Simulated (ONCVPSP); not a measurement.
## Pseudopotential generation for neptunium (Np): ONCV, PBE, scalar-relativistic.

neptunium, optimised norm-conserving Vanderbilt (ONCV), made with ONCVPSP 4.0.1 (PBE, scalar-relativistic). Core [Xe] 4f14, reference 5d10 5f4 6s2 6p6 6d1 7s1.5 (charge +0.5). Waves: 6s+7s: rc 2.38 bohr, ncon 4, nbas 7, qcut 6.4 1/bohr, 2 projectors; 6p: rc 2.85 bohr, ncon 4, nbas 7, qcut 4.2 1/bohr, 2 projectors, debl 1.4 Ha; 5d+6d: rc 1.55 bohr, ncon 5, nbas 10, qcut 9.8 1/bohr, 2 projectors; 5f: rc 1.55 bohr, ncon 3, nbas 8, qcut 13.3 1/bohr, 2 projectors, debl 3.8 Ha. Local part: polynomial inside 1.10 bohr (lpopt 5, dvloc0 2 Ha). Core correction: Teter function fitted to the true core (icmod 2), fcfact 0.6.

All-electron outer shells of the reference configuration (PBE, scalar-relativistic, ld1.x):

| shell | level (eV) | outermost node (bohr) | outermost maximum (bohr) |
| --- | --- | --- | --- |
| 5p | -220.30 | 0.40 | 0.69 |
| 5d | -107.60 | 0.42 | 0.78 |
| 6s | -52.91 | 0.76 | 1.32 |
| 6p | -26.95 | 0.87 | 1.58 |
| 5f | -7.21 | 0.43 | 1.02 |
| 7s | -6.79 | 1.71 | 3.34 |
| 6d | -4.97 | 1.05 | 2.32 |

(1) Estimate the cutoffs (Ha) at which the residual kinetic energy of the hardest occupied pseudo-wave falls to 1 and 0.1 mHa per electron.

(2) What does a ghost test show?

(3) Which valence shell sets the plane-wave cutoff?

(4) Tests: 5d10 5f4 6s2 6p6 6d1 7s2; 5d10 5f4 6s2 6p6 6d1 7s1; 5d10 5f4 6s2 6p6 6d1 7s0; 5d10 5f4 6s1 6p6 6d1 7s2. Which has the largest error in its energy relative to the reference configuration, and how large is it?

Answers

(1) 53 Ha and 61 Ha.

(2) Ghosts flagged at negative energy: s at -275.1 eV, p at -51.6 eV; no localised positive-energy state flagged. A true bound ghost makes a file unfit for plane-wave use.

(3) 5f: 53 Ha for 1 mHa per electron, against 40 Ha for 5d.

(4) 5d10 5f4 6s1 6p6 6d1 7s2, with -71 meV (all-electron minus pseudo) on +52.23 eV.

Timing: the ONCVPSP run behind this took 15 s on one thread (processor not recorded).
